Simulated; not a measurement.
Values are calculated unless marked as measured or tabulated.
Removal energies from the rutherfordium ion Rf9+, [Hg] 5f10 6p5, by Delta-SCF beside the eigenvalue of the level emptied. Code: a radial shooting solver on a logarithmic mesh with Libxc functionals. Model: scalar-relativistic Kohn-Sham, LDA (Slater exchange, Perdew-Wang correlation), spin-polarised, spherical densities, finite nucleus; Fermi nuclear charge, rms radius of each element as measured or else 0.836 A^(1/3) + 0.57 fm. Open shells are filled with parallel spins first.

[
 {"removed from": "6p", "final configuration": "[Hg] 5f10 6p4", "Delta-SCF (eV)": "165.47", "-eigenvalue (eV)": "157.23"},
 {"removed from": "5f", "final configuration": "[Hg] 5f9 6p5", "Delta-SCF (eV)": "168.23", "-eigenvalue (eV)": "156.69"},
 {"removed from": "6s", "final configuration": "[Xe] 4f14 5d10 5f10 6s1 6p5", "Delta-SCF (eV)": "219.12", "-eigenvalue (eV)": "209.60"},
 {"removed from": "5d", "final configuration": "[Xe] 4f14 5d9 5f10 6s2 6p5", "Delta-SCF (eV)": "327.03", "-eigenvalue (eV)": "314.29"}
]

Time and hardware: 5 timed runs behind this took 0.38 to 0.41 s of wall time each (median 0.4 s), on one thread (processor not recorded).
